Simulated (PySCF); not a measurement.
H5Si, charge -1. Atoms are numbered in the order given.

```xyz
6

Si     0.0000     0.0000     0.0000
H      0.0000     0.0000     1.6219
H      0.0000     0.0000    -1.6219
H      1.5325     0.0000     0.0000
H     -0.7663     1.3272     0.0000
H     -0.7663    -1.3272     0.0000
```
Charge -1, spin multiplicity 1.

Geometry optimised at PBE0-D3(BJ)/def2-TZVPD.

All values below come from M06-2X/def2-TZVPD in PySCF.

Mulliken values depend strongly on the basis, most of all with diffuse functions as here. ESP charges are fitted to the potential on shells at 1.4 to 2.0 van der Waals radii. Atomic charges (e):

| atom | IAO | ESP fit | meta-Löwdin | Mulliken |
|---|---|---|---|---|
| Si1 | (withheld) | 0.38 | 0.21 | -0.56 |
| H2 | (withheld) | -0.41 | -0.33 | -0.11 |
| H3 | (withheld) | -0.41 | -0.33 | -0.11 |
| H4 | (withheld) | -0.19 | -0.18 | -0.08 |
| H5 | (withheld) | -0.19 | -0.18 | -0.08 |
| H6 | (withheld) | -0.19 | -0.18 | -0.08 |

Some entries are withheld; supply them. (Estimate from the structure and the level; the computed values follow.)


- Si1, IAO: 0.37
- H2, IAO: -0.36
- H3, IAO: -0.36
- H4, IAO: -0.21
- H5, IAO: -0.21
- H6, IAO: -0.21
